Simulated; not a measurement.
Consider the ligand exchange at the Al–C bond: `NC#[C][AlH][NH2]` + `BS` → `B[S][AlH][NH2]` + `C#CN`.

Program: an electronic-structure code. Geometries: PBE0-D4/def2-TZVP. ΔE: electronic, gas phase. CCSD(T)/CBS is the MP2 limit (def2-TZVPP, def2-QZVPP) plus CCSD(T) − MP2 in def2-TZVPP, frozen cores. This one scheme is used for every species. Functionals use def2-TZVPP. B3LYP here is the variant with VWN-RPA as its local correlation; programs differ in this. HSE06 is defined as in plane-wave codes. One conformer a species, not always the lowest.

| level | ΔE (kJ/mol) | difference from CCSD(T)/CBS |
| --- | --- | --- |
| LDA (SPW92) | -21.7 | 3.8 |
| PBE-D4 | -20.9 | 4.6 |
| revPBE-D4 | -20.8 | 4.7 |
| BLYP-D4 | -17.4 | 8.1 |
| r2SCAN-D4 | -18.2 | 7.3 |
| B97M-V | -14.7 | 10.8 |
| PBE0-D4 | -23.7 | 1.8 |
| B3LYP-D4 | -19.9 | 5.6 |
| r2SCANh-D4 | -19.7 | 5.8 |
| r2SCAN0-D4 | -21.9 | 3.6 |
| HSE06-D4 | -23.4 | 2.1 |
| BHLYP-D4 | -22.9 | 2.6 |
| CAM-B3LYP-D4 | -20.0 | 5.5 |
| ωB97X-V | -22.6 | 2.9 |
| ωB97M-V | -22.6 | 2.9 |
| B2PLYP | -18.5 | 7.0 |
| PBE-QIDH | -24.1 | 1.4 |
| revPBE | -15.6 | 9.9 |
| r2SCAN | -17.7 | 7.8 |
| PBE0 | -21.3 | 4.2 |
| B3LYP | -15.4 | 10.1 |
| r2SCANh | -19.2 | 6.3 |
| r2SCAN0 | -21.2 | 4.3 |
| HSE06 | -21.1 | 4.4 |
| BHLYP | -18.5 | 7.0 |
| CAM-B3LYP | -17.5 | 8.0 |
| LC-ωPBE | -24.4 | 1.1 |
| RPA@PBE/def2-TZVPP | -15.2 | 10.3 |
| HF/def2-SVP | -18.0 | 7.5 |
| CCSD/def2-SVP | -20.0 | 5.5 |
| CCSD(T)/def2-SVP | -19.0 | 6.5 |
| HF/def2-TZVPP | -18.5 | 7.0 |
| SCS-MP2/def2-TZVPP | -21.4 | 4.1 |
| CCSD(T)/def2-TZVPP | -21.4 | 4.1 |
| HF/def2-QZVPP | -18.7 | 6.8 |
| MP2/def2-QZVPP | -26.7 | -1.2 |
| SCS-MP2/def2-QZVPP | -24.0 | 1.5 |
| HF/CBS(def2) | -18.7 | 6.8 |
| MP2/CBS(def2) | -28.4 | -2.9 |
| CCSD/CBS(def2) | -25.5 | 0.0 |
| CCSD(T)/CBS | -25.5 | 0 |

Q: What do rigid-rotor, harmonic-oscillator terms from PBE0-D4/def2-TZVP frequencies (298.15 K, 1 bar) make of the CCSD(T)/CBS value? (Estimate.)

A: the program gave: ΔZPE = +2.8 kJ/mol, ΔH = -22.8 kJ/mol, ΔS = -3 J/(mol·K), ΔG = -22.0 kJ/mol. Modes under 50 cm⁻¹ make the entropy rough.

Largest T1 diagnostic among the species: 0.015.

From PBE to PBE0 (25 % exact exchange), in def2-TZVPP and without D4, ΔE moves by −3.1 kJ/mol. At CCSD(T), def2-SVP lies +6.5 kJ/mol from the extrapolated value and def2-TZVPP +4.1 kJ/mol. Leaving LDA and LC-ωPBE aside and taking each functional with its dispersion term where it has one, the values spread over 9.4 kJ/mol, from PBE-QIDH to B97M-V. LDA lies −3.5 kJ/mol from PBE without D4.

CCSD(T)/CBS has its own doubt, a few kJ/mol and more with outer-core shells, so smaller differences from it don't rank the levels.

Wall-clock times of runs on species here (5 to 10 atoms): HSE06-D4/def2-TZVPP single point, 0.6 s; PBE-D4/def2-TZVPP single point (4 runs), 0.6 to 4.1 s each; B3LYP-D4/def2-TZVPP single point (4 runs), 0.75 to 8.5 s each; r2SCAN0-D4/def2-TZVPP single point (4 runs), 0.9 to 9.5 s each; PBE0-D4/def2-TZVP relaxation (4 runs), 4.1 to 63 s each; CCSD(T)/def2-QZVPP single point (2 runs), 12 s to 2.9 min each. They ran on 2 threads of various AMD EPYC and Arm Neoverse processors (where recorded). Some hosts were shared, and the program was a development build.
